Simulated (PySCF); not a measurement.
PySCF job for C3H6BFO, SMILES C=CB(F)CO, r2SCAN/def2-TZVP. Geometry: ωB97X-D3(BJ)/def2-SVP. The structure was generated by enumeration, and PubChem lists no compound with its InChIKey, so it may never have been made. Other conformers were not sampled.

```python
import numpy as np
from pyscf import gto, scf, dft, lo
from pyscf.data import radii
from pyscf.prop.polarizability import rks as pol

mol = gto.M(
    atom='''
    C     2.34800088    0.04211686   -0.54758548
    C     1.08972226   -0.42140154   -0.50472261
    B    -0.02537808    0.31921808    0.29682956
    F     0.30849710    1.39872684    1.02173252
    C    -1.54355332   -0.11996758    0.31923730
    O    -1.87259588   -1.21383775   -0.52363234
    H     3.14547352   -0.46419542   -1.10446233
    H     2.62842297    0.95950525   -0.01626082
    H     0.84224163   -1.34518425   -1.04125923
    H    -2.19962987    0.76002010    0.14483130
    H    -1.77404619   -0.43224056    1.35560296
    H    -1.67629723   -0.95632159   -1.43070877
    ''',
    basis='def2-TZVP',
    charge=0,
    spin=0,
    max_memory=1600,
    verbose=4,
)
mf = dft.RKS(mol, xc='r2scan').density_fit(auxbasis='def2-universal-jkfit')
mf.grids.level = 4
mf.conv_tol = 1e-10
mf.max_cycle = 100
mf.kernel()
mf.analyze()

# [left out here: the lines that compute and print the populations, bond orders and multipoles]
```

It prints:

```
PySCF version 2.14.0

[INPUT] verbose = 4
[INPUT] num. atoms = 12
[INPUT] num. electrons = 46
[INPUT] charge = 0
[INPUT] spin (= nelec alpha-beta = 2S) = 0
[INPUT] symmetry False subgroup None
[INPUT] Mole.unit = angstrom
[INPUT] Symbol           X                Y                Z      unit          X                Y                Z       unit  Magmom
[INPUT]  1 C      2.348000880000   0.042116860000  -0.547585480000 AA    4.437078603438   0.079589330627  -1.034786586988 Bohr   0.0
[INPUT]  2 C      1.089722260000  -0.421401540000  -0.504722610000 AA    2.059276623242  -0.796333499070  -0.953787501776 Bohr   0.0
[INPUT]  3 B     -0.025378080000   0.319218080000   0.296829560000 AA   -0.047957620767   0.603234745209   0.560926574075 Bohr   0.0
[INPUT]  4 F      0.308497100000   1.398726840000   1.021732520000 AA    0.582975029223   2.643210650678   1.930794635362 Bohr   0.0
[INPUT]  5 C     -1.543553320000  -0.119967580000   0.319237300000 AA   -2.916893033463  -0.226705870027   0.603271065746 Bohr   0.0
[INPUT]  6 O     -1.872595880000  -1.213837750000  -0.523632340000 AA   -3.538693355189  -2.293820907158  -0.989521712565 Bohr   0.0
[INPUT]  7 H      3.145473520000  -0.464195420000  -1.104462330000 AA    5.944083484872  -0.877202212077  -2.087131318599 Bohr   0.0
[INPUT]  8 H      2.628422970000   0.959505250000  -0.016260820000 AA    4.966999552816   1.813202137582  -0.030728496361 Bohr   0.0
[INPUT]  9 H      0.842241630000  -1.345184250000  -1.041259230000 AA    1.591606011407  -2.542029819578  -1.967694769376 Bohr   0.0
[INPUT] 10 H     -2.199629870000   0.760020100000   0.144831300000 AA   -4.156698029713   1.436229838165   0.273691491265 Bohr   0.0
[INPUT] 11 H     -1.774046190000  -0.432240560000   1.355602960000 AA   -3.352461431428  -0.816816278329   2.561718328050 Bohr   0.0
[INPUT] 12 H     -1.676297230000  -0.956321590000  -1.430708770000 AA   -3.167742668067  -1.807185892109  -2.703647739313 Bohr   0.0

nuclear repulsion = 210.698752278865
[...]
MO #204 energy= 6.97847296225555   occ= 0
MO #205 energy= 7.07056679799571   occ= 0
MO #206 energy= 7.10843900161556   occ= 0
MO #207 energy= 7.13438075026554   occ= 0
MO #208 energy= 7.21347175207913   occ= 0
MO #209 energy= 7.27292817483787   occ= 0
MO #210 energy= 7.32930446940473   occ= 0
MO #211 energy= 7.49678204006028   occ= 0
MO #212 energy= 8.45310974048189   occ= 0
MO #213 energy= 8.5606248079823    occ= 0
MO #214 energy= 8.85333621708891   occ= 0
MO #215 energy= 9.00269390366742   occ= 0
MO #216 energy= 9.05059039894391   occ= 0
MO #217 energy= 15.4814582808012   occ= 0
MO #218 energy= 22.163473150664    occ= 0
MO #219 energy= 22.4440508294588   occ= 0
MO #220 energy= 22.7007474041131   occ= 0
MO #221 energy= 43.854195015004    occ= 0
MO #222 energy= 57.2242205058717   occ= 0
 ** Mulliken pop on meta-lowdin orthogonal AOs  **
 ** Mulliken pop  **
pop of  0 C 1s            1.99991
pop of  0 C 2s            1.04600
pop of  0 C 3s            0.00352
pop of  0 C 4s            0.00070
pop of  0 C 5s            0.00007
pop of  0 C 2px           1.07682
pop of  0 C 2py           1.05315
pop of  0 C 2pz           0.97165
pop of  0 C 3px           0.00513
pop of  0 C 3py           0.00339
pop of  0 C 3pz           0.00233
pop of  0 C 4px           0.00087
pop of  0 C 4py           0.00039
pop of  0 C 4pz           0.00030
pop of  0 C 3dxy          0.00114
pop of  0 C 3dyz          0.00141
pop of  0 C 3dz^2         0.00074
pop of  0 C 3dxz          0.00081
pop of  0 C 3dx2-y2       0.00135
pop of  0 C 4dxy          0.00035
pop of  0 C 4dyz          0.00006
pop of  0 C 4dz^2         0.00002
pop of  0 C 4dxz          0.00026
pop of  0 C 4dx2-y2       0.00015
pop of  0 C 4f-3          0.00058
pop of  0 C 4f-2          0.00042
pop of  0 C 4f-1          0.00016
pop of  0 C 4f+0          0.00035
pop of  0 C 4f+1          0.00028
pop of  0 C 4f+2          0.00033
pop of  0 C 4f+3          0.00027
pop of  1 C 1s            1.99991
pop of  1 C 2s            1.01970
pop of  1 C 3s            0.00314
pop of  1 C 4s            0.00068
pop of  1 C 5s            0.00008
pop of  1 C 2px           1.08873
pop of  1 C 2py           1.07702
pop of  1 C 2pz           1.03536
pop of  1 C 3px           0.00446
pop of  1 C 3py           0.00291
pop of  1 C 3pz           0.00234
pop of  1 C 4px           0.00098
pop of  1 C 4py           0.00056
pop of  1 C 4pz           0.00025
pop of  1 C 3dxy          0.00100
pop of  1 C 3dyz          0.00137
pop of  1 C 3dz^2         0.00068
pop of  1 C 3dxz          0.00058
pop of  1 C 3dx2-y2       0.00089
pop of  1 C 4dxy          0.00028
pop of  1 C 4dyz          0.00023
pop of  1 C 4dz^2         0.00004
pop of  1 C 4dxz          0.00023
pop of  1 C 4dx2-y2       0.00045
pop of  1 C 4f-3          0.00064
pop of  1 C 4f-2          0.00035
pop of  1 C 4f-1          0.00019
pop of  1 C 4f+0          0.00031
pop of  1 C 4f+1          0.00035
pop of  1 C 4f+2          0.00042
pop of  1 C 4f+3          0.00028
pop of  2 B 1s            1.99971
pop of  2 B 2s            0.77124
pop of  2 B 3s            0.00584
pop of  2 B 4s            0.00022
pop of  2 B 5s            0.00067
pop of  2 B 2px           0.80899
pop of  2 B 2py           0.48903
pop of  2 B 2pz           0.46064
pop of  2 B 3px           0.00822
pop of  2 B 3py           0.01110
pop of  2 B 3pz           0.00645
pop of  2 B 4px           0.00088
pop of  2 B 4py           0.00126
pop of  2 B 4pz           0.00072
pop of  2 B 3dxy          0.00220
pop of  2 B 3dyz          0.00138
pop of  2 B 3dz^2         0.00230
pop of  2 B 3dxz          0.00147
pop of  2 B 3dx2-y2       0.00178
pop of  2 B 4dxy          0.00061
pop of  2 B 4dyz          0.00061
pop of  2 B 4dz^2         0.00030
pop of  2 B 4dxz          0.00040
pop of  2 B 4dx2-y2       0.00092
pop of  2 B 4f-3          0.00042
pop of  2 B 4f-2          0.00057
pop of  2 B 4f-1          0.00042
pop of  2 B 4f+0          0.00030
pop of  2 B 4f+1          0.00025
pop of  2 B 4f+2          0.00033
pop of  2 B 4f+3          0.00041
pop of  3 F 1s            1.99996
pop of  3 F 2s            1.77847
pop of  3 F 3s            0.00249
pop of  3 F 4s            0.00068
pop of  3 F 5s            0.00001
pop of  3 F 2px           1.91941
pop of  3 F 2py           1.76992
pop of  3 F 2pz           1.81335
pop of  3 F 3px           0.00395
pop of  3 F 3py           0.00034
pop of  3 F 3pz           0.00071
pop of  3 F 4px           0.00026
pop of  3 F 4py           0.00040
pop of  3 F 4pz           0.00032
pop of  3 F 3dxy          0.00114
pop of  3 F 3dyz          0.00274
pop of  3 F 3dz^2         0.00088
pop of  3 F 3dxz          0.00060
pop of  3 F 3dx2-y2       0.00165
pop of  3 F 4dxy          0.00014
pop of  3 F 4dyz          0.00043
pop of  3 F 4dz^2         0.00008
pop of  3 F 4dxz          0.00007
pop of  3 F 4dx2-y2       0.00023
pop of  3 F 4f-3          0.00005
pop of  3 F 4f-2          0.00006
pop of  3 F 4f-1          0.00005
pop of  3 F 4f+0          0.00004
pop of  3 F 4f+1          0.00001
pop of  3 F 4f+2          0.00010
pop of  3 F 4f+3          0.00005
pop of  4 C 1s            1.99991
pop of  4 C 2s            1.01081
pop of  4 C 3s            0.00304
pop of  4 C 4s            0.00119
pop of  4 C 5s            0.00008
pop of  4 C 2px           1.16708
pop of  4 C 2py           0.92483
pop of  4 C 2pz           0.99969
pop of  4 C 3px           0.00324
pop of  4 C 3py           0.00610
pop of  4 C 3pz           0.00317
pop of  4 C 4px           0.00041
pop of  4 C 4py           0.00068
pop of  4 C 4pz           0.00061
pop of  4 C 3dxy          0.00168
pop of  4 C 3dyz          0.00173
pop of  4 C 3dz^2         0.00229
pop of  4 C 3dxz          0.00160
pop of  4 C 3dx2-y2       0.00193
pop of  4 C 4dxy          0.00040
pop of  4 C 4dyz          0.00025
pop of  4 C 4dz^2         0.00021
pop of  4 C 4dxz          0.00028
pop of  4 C 4dx2-y2       0.00017
pop of  4 C 4f-3          0.00027
pop of  4 C 4f-2          0.00007
pop of  4 C 4f-1          0.00063
pop of  4 C 4f+0          0.00041
pop of  4 C 4f+1          0.00014
pop of  4 C 4f+2          0.00013
pop of  4 C 4f+3          0.00065
pop of  5 O 1s            1.99995
pop of  5 O 2s            1.64651
pop of  5 O 3s            0.00497
pop of  5 O 4s            0.00058
pop of  5 O 5s            0.00004
pop of  5 O 2px           1.90341
pop of  5 O 2py           1.61636
pop of  5 O 2pz           1.33449
pop of  5 O 3px           0.00723
pop of  5 O 3py           0.00370
pop of  5 O 3pz           0.00609
pop of  5 O 4px           0.00028
pop of  5 O 4py           0.00024
pop of  5 O 4pz           0.00026
pop of  5 O 3dxy          0.00231
pop of  5 O 3dyz          0.00293
pop of  5 O 3dz^2         0.00191
pop of  5 O 3dxz          0.00102
pop of  5 O 3dx2-y2       0.00245
pop of  5 O 4dxy          0.00017
pop of  5 O 4dyz          0.00011
pop of  5 O 4dz^2         0.00009
pop of  5 O 4dxz          0.00006
pop of  5 O 4dx2-y2       0.00017
pop of  5 O 4f-3          0.00005
pop of  5 O 4f-2          0.00003
pop of  5 O 4f-1          0.00018
pop of  5 O 4f+0          0.00034
pop of  5 O 4f+1          0.00017
pop of  5 O 4f+2          0.00006
pop of  5 O 4f+3          0.00007
pop of  6 H 1s            0.86543
pop of  6 H 2s            0.00548
pop of  6 H 3s            0.00251
pop of  6 H 2px           0.00045
pop of  6 H 2py           0.00026
pop of  6 H 2pz           0.00036
pop of  7 H 1s            0.86315
pop of  7 H 2s            0.00583
pop of  7 H 3s            0.00266
pop of  7 H 2px           0.00012
pop of  7 H 2py           0.00065
pop of  7 H 2pz           0.00036
pop of  8 H 1s            0.86668
pop of  8 H 2s            0.00540
pop of  8 H 3s            0.00242
pop of  8 H 2px           0.00017
pop of  8 H 2py           0.00062
pop of  8 H 2pz           0.00031
pop of  9 H 1s            0.88096
pop of  9 H 2s            0.00462
pop of  9 H 3s            0.00237
pop of  9 H 2px           0.00050
pop of  9 H 2py           0.00044
pop of  9 H 2pz           0.00027
pop of  10 H 1s           0.84967
pop of  10 H 2s           0.00506
pop of  10 H 3s           0.00240
pop of  10 H 2px          0.00027
pop of  10 H 2py          0.00016
pop of  10 H 2pz          0.00059
pop of  11 H 1s           0.64741
pop of  11 H 2s           0.00716
pop of  11 H 3s           0.00565
pop of  11 H 2px          0.00222
pop of  11 H 2py          0.00123
pop of  11 H 2pz          0.00070
 [note: PySCF takes these on meta-Lowdin orbitals]
 ** Mulliken atomic charges  **
charge of    0C =     -0.17291
charge of    1C =     -0.24441
charge of    2B =      0.42038
charge of    3F =     -0.29860
charge of    4C =     -0.13370
charge of    5O =     -0.53623
charge of    6H =      0.12551
charge of    7H =      0.12724
charge of    8H =      0.12441
charge of    9H =      0.11084
charge of   10H =      0.14184
charge of   11H =      0.33563
Dipole moment(X, Y, Z, Debye):  0.97884,  0.38316, -1.28672
Mulliken charges [-0.1629 -0.2913  0.349  -0.2803 -0.0397 -0.4619  0.1245  0.1361  0.1155
  0.1003  0.1091  0.3017] spin [0. 0. 0. 0. 0. 0. 0. 0. 0. 0. 0. 0.]
lowdin charges [-0.1169 -0.1365 -0.6322  0.32   -0.2941 -0.03    0.1234  0.134   0.1548
  0.1434  0.1617  0.1723] spin [0. 0. 0. 0. 0. 0. 0. 0. 0. 0. 0. 0.]
meta_lowdin charges [-0.1729 -0.2444  0.4204 -0.2986 -0.1337 -0.5362  0.1255  0.1272  0.1244
  0.1108  0.1418  0.3356] spin [0. 0. 0. 0. 0. 0. 0. 0. 0. 0. 0. 0.]
IAO charges [-0.2266 -0.3143  0.5102 -0.3187 -0.226  -0.5586  0.1555  0.1561  0.1552
  0.1391  0.1729  0.3552] spin [0. 0. 0. 0. 0. 0. 0. 0. 0. 0. 0. 0.]
bond order C1-C2: Mayer 1.849, Wiberg (Lowdin) 2.090
bond order C1-B3: Mayer 0.096, Wiberg (Lowdin) 0.373
bond order C2-B3: Mayer 1.049, Wiberg (Lowdin) 1.217
bond order B3-F4: Mayer 1.147, Wiberg (Lowdin) 2.008
bond order C2-C5: Mayer -0.032, Wiberg (Lowdin) 0.120
bond order B3-C5: Mayer 1.032, Wiberg (Lowdin) 1.230
bond order B3-O6: Mayer 0.029, Wiberg (Lowdin) 0.160
bond order C5-O6: Mayer 0.957, Wiberg (Lowdin) 1.556
bond order C1-H7: Mayer 0.958, Wiberg (Lowdin) 0.894
bond order C2-H7: Mayer 0.002, Wiberg (Lowdin) 0.114
bond order C1-H8: Mayer 0.948, Wiberg (Lowdin) 0.879
bond order C2-H8: Mayer 0.006, Wiberg (Lowdin) 0.111
bond order C1-H9: Mayer 0.003, Wiberg (Lowdin) 0.111
bond order C2-H9: Mayer 0.939, Wiberg (Lowdin) 0.803
bond order B3-H9: Mayer 0.006, Wiberg (Lowdin) 0.106
bond order B3-H10: Mayer 0.024, Wiberg (Lowdin) 0.127
bond order C5-H10: Mayer 0.937, Wiberg (Lowdin) 0.833
bond order B3-H11: Mayer 0.034, Wiberg (Lowdin) 0.134
bond order C5-H11: Mayer 0.932, Wiberg (Lowdin) 0.819
bond order O6-H12: Mayer 0.901, Wiberg (Lowdin) 1.026
dipole / D [ 0.9788  0.3832 -1.2867] traceless quadrupole (Buckingham) / D A [[ 1.6095 -4.9356 -0.9265]
 [-4.9356 -5.5778 -0.7613]
 [-0.9265 -0.7613  3.9683]]
ESP charges [-0.3786 -0.1676  0.4287 -0.2855 -0.0468 -0.5828  0.1838  0.1946  0.0999
  0.0486  0.1205  0.3853]
Isotropic polarizability 55.0572911964
Polarizability anisotropy 25.4453902569
```

Self-consistency was reached.
